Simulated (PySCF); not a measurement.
Run record: excited-state job, `N#CC#C[C@@H](Cl)C(F)(F)F`.

Computed with TDDFT CAM-B3LYP/def2-SVPD, vertical, gas phase, core orbitals frozen in the response (PySCF 2.14.0, density-fitted response routines). Geometry: GFN2-xTB. The input is one job of a driver script: a line of settings, then coordinates in Å.

Input:
```
{"job": {"kind": "uv", "xc": "CAM-B3LYP", "basis": "def2-SVPD", "nstates": 8, "ntriplets": 3}, "charge": 0, "multiplicity": 1}
N      4.169187     1.084391    -0.175495
C      3.102941     0.668258    -0.096188
C      1.836084     0.171014     0.003387
C      0.720898    -0.286543     0.066054
C     -0.608819    -0.810677     0.209905
Cl    -0.772483    -1.651706     1.800647
C     -1.649208     0.319633     0.157936
F     -1.581839     0.968564    -1.013613
F     -1.475115     1.224711     1.117979
F     -2.892034    -0.150827     0.266354
H     -0.844188    -1.534145    -0.577999
```

Output:
```
coarse grid: 12000 points
cycle   1  E = -1004.4557435392  dE =  1.938e+00  |g| = 1.076e+00  |ddm| = 2.790e+01
cycle   2  E = -1004.2014999305  dE =  2.542e-01  |g| = 1.620e+00  |ddm| = 5.608e+00
cycle   3  E = -1004.6934936199  dE = -4.920e-01  |g| = 1.887e-01  |ddm| = 3.629e+00
cycle   4  E = -1004.6995565768  dE = -6.063e-03  |g| = 1.012e-01  |ddm| = 5.265e-01
cycle   5  E = -1004.7018552635  dE = -2.299e-03  |g| = 1.874e-02  |ddm| = 2.163e-01
cycle   6  E = -1004.7019124687  dE = -5.721e-05  |g| = 7.012e-03  |ddm| = 5.282e-02
cycle   7  E = -1004.7019220882  dE = -9.620e-06  |g| = 3.225e-03  |ddm| = 2.447e-02
cycle   8  E = -1004.7019246373  dE = -2.549e-06  |g| = 4.973e-04  |ddm| = 9.927e-03
final grid: 118968 points
cycle   9  E = -1004.8296601567  dE = -2.865e-05  |g| = 3.737e-03  |ddm| = 4.396e-01
cycle  10  E = -1004.8296595181  dE =  6.386e-07  |g| = 4.370e-03  |ddm| = 1.232e-02
cycle  11  E = -1004.8296625719  dE = -3.054e-06  |g| = 4.828e-04  |ddm| = 7.756e-03
cycle  12  E = -1004.8296626020  dE = -3.010e-08  |g| = 3.369e-04  |ddm| = 1.905e-03
cycle  13  E = -1004.8296626255  dE = -2.352e-08  |g| = 7.740e-05  |ddm| = 6.197e-04
cycle  14  E = -1004.8296626269  dE = -1.434e-09  |g| = 1.644e-05  |ddm| = 3.396e-04
cycle  15  E = -1004.8296626270  dE = -7.253e-11  |g| = 1.068e-05  |ddm| = 6.994e-05
converged SCF energy = -1004.8296626270

Static polarisability (au): isotropic 82.843, principal 55.952 66.699 125.877

Singlet excitations
state   eV       nm        f      main configurations
  1   4.9776    249.1   0.00025   H-1->L 0.79, H->L+1 0.09
  2   5.2685    235.3   0.01359   H->L 0.46, H-1->L+1 0.34
  3   5.3533    231.6   0.00118   H->L+1 0.76
  4   6.3613    194.9   0.00610   H-2->L 0.72, H-3->L 0.09
  5   6.4432    192.4   0.02492   H-3->L 0.65, H-2->L 0.11
  6   7.5747    163.7   0.00118   H-6->L 0.46, H-5->L+1 0.11
  7   7.6835    161.4   0.58704   H-2->L+1 0.27, H-1->L+1 0.26, H->L 0.15
  8   7.7802    159.4   0.07894   H-3->L+1 0.36, H-2->L+1 0.25, H-6->L 0.08

Triplet excitations (Tamm-Dancoff, eV): 4.1019 4.5283 4.5700
```

The SCF starts on a coarse grid where the log names one; the energy can jump when the final grid takes over, and dE then counts from the start density on the new grid. H and L stand for HOMO and LUMO; the number after each pair is its weight.

Q: How does the lowest singlet excitation compare with the HOMO–LUMO gap?

A: HOMO -10.52 eV and LUMO -1.44 eV give a gap of 9.08 eV; S1 at 4.98 eV lies 4.10 eV below it.

Q: Give the mean polarisability as a volume in Å³, and the ratio of the largest to the smallest principal value.

A: 82.843 au × 0.148185 = 12.28 Å³; 125.877/55.952 = 2.25.

Summary of the converged run: HOMO -10.52 eV, LUMO -1.44 eV; lowest singlet 4.98 eV; lowest triplet 4.10 eV (Tamm–Dancoff); mean polarisability 82.8 au.

Q: How long does this job take on x86-64 server, one thread (shared host)?

A: About 63 s.
Labels such as C1 count atoms from 1, the log's own numbers from 0.

Cost: the TDDFT CAM-B3LYP/def2-SVPD run behind this (11 atoms in its input) took 63 s (wall time) on one thread (processor not recorded).
